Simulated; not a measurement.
Reaction (substitution at a C–C bond): `C/C(Cl)=C/CF` + `FBS` → `FBSCF` + `C=C(C)Cl`

Program: an electronic-structure code. Geometries: PBE0-D4/def2-TZVP. ΔE: electronic, gas phase. CCSD(T)/CBS adds triple-zeta CCSD(T) − MP2 to the extrapolated MP2 energy (def2 sets, frozen cores). This one scheme is used for every species. Functionals use def2-TZVPP. One conformer a species, not always the lowest.

```tsv
species	revPBE-D4 energy (Eh)
`C/C(Cl)=C/CF`	-716.04130
`FBS`	-524.12477
`FBSCF`	-662.68967
`C=C(C)Cl`	-577.47061
```

Question: Work out ΔE.

Answer: ΔE = (-662.68967) + (-577.47061) − (-716.04130) − (-524.12477) = 0.00579 Eh = +15.2 kJ/mol. CCSD(T)/CBS gives +19.8 kJ/mol.

Largest T1 diagnostic among the species: 0.014.

Leaving LDA and LC-ωPBE aside and taking each functional with its dispersion term where it has one, the values, not all of them listed here, spread over 6.7 kJ/mol, from revPBE-D4 to PBE-QIDH. LDA lies +6.4 kJ/mol from PBE without D4. At CCSD(T), def2-SVP lies +14.6 kJ/mol from the extrapolated value and def2-TZVPP +2.4 kJ/mol. From PBE to PBE0 (25 % exact exchange), in def2-TZVPP and without D4, ΔE moves by +3.1 kJ/mol.

Wall times of runs on species here (5 to 12 atoms): revPBE-D4/def2-TZVPP single point (4 runs), 0.55 to 3 s each; PBE0-D4/def2-TZVP vibrational analysis (4 runs), 15 s to 5.8 min each. They ran on 2 to 4 threads of various Arm Neoverse and Intel Xeon processors (where recorded). Some hosts were shared with other jobs. The program was a development build.
